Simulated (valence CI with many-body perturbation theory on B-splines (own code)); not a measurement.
# Rn V: key properties

Method: configuration interaction combined with many-body perturbation theory (CI+MBPT): four valence electrons over a frozen Dirac-Fock core [Xe] 4f14 5d10, a basis of 9 s, 9 p, 8 d, 6 f, 3 g, 1 h functions for each j, with the one-electron correlation potential Σ1 (screened to all orders), the two-electron term Σ2, the three-electron term Σ3, Breit, model QED; selected single and double excitations, second order for the rest, scaled by the run's own slope (own B-spline code, finite nucleus).

No measured levels were compared; by estimate levels hold to about 250 cm⁻¹ or 0.2 % of their energy and the worst to 1 %, as in measured heavy ions of charge 2 to 7; those with d or f electrons hold less well.

Levels are named by their leading jj configuration (3d3/2^4 stands for four electrons in 3d with j = 3/2), which in mixed levels can hold well under half, so a name can repeat and another be missing.

Rates and lifetimes use the calculated energies. Strong lines usually hold to 10 to 20 %, long lifetimes can be off by a factor of two.

(1) What is the ground level?

(2) Where does the other parity begin?

(3) What is the ionisation energy?

(4) Among levels below 237130 cm⁻¹, which E1 lines absorb most strongly from the ground level?

(5) How well does LS coupling describe the low levels?

## Answers

(1) (6s^2 6p1/2^2) J=0, composition 76 % 6s²6p² ³P + 22 % 6s²6p² ¹S.

(2) At (6s 6p1/2^2 6p3/2) J=2, 133740 cm⁻¹.

(3) 53.354 eV; NIST lists 52.9 ± 1.9 eV (theoretical).

(4) to (6s^2 6p1/2 6d3/2) J=1 at 54.66 nm, f = 2.62; to (6s^2 6p1/2 7s) J=1 at 53.18 nm, f = 0.744; to (6s 6p1/2^2 6p3/2) J=1 at 66.27 nm, f = 0.249.

(5) Among the lowest 20 levels the leading LS term, summed over configurations, holds 65 % on average. For single configurations the figures are 54 % in LS and 76 % in jj coupling. Terms mix most in the J = 2 level at 185040 cm⁻¹, where the leading one holds 38 %.

Cost: the run behind this needed 2.6 min on one thread of Arm Neoverse V1. The host was shared with other jobs, which can slow a run.
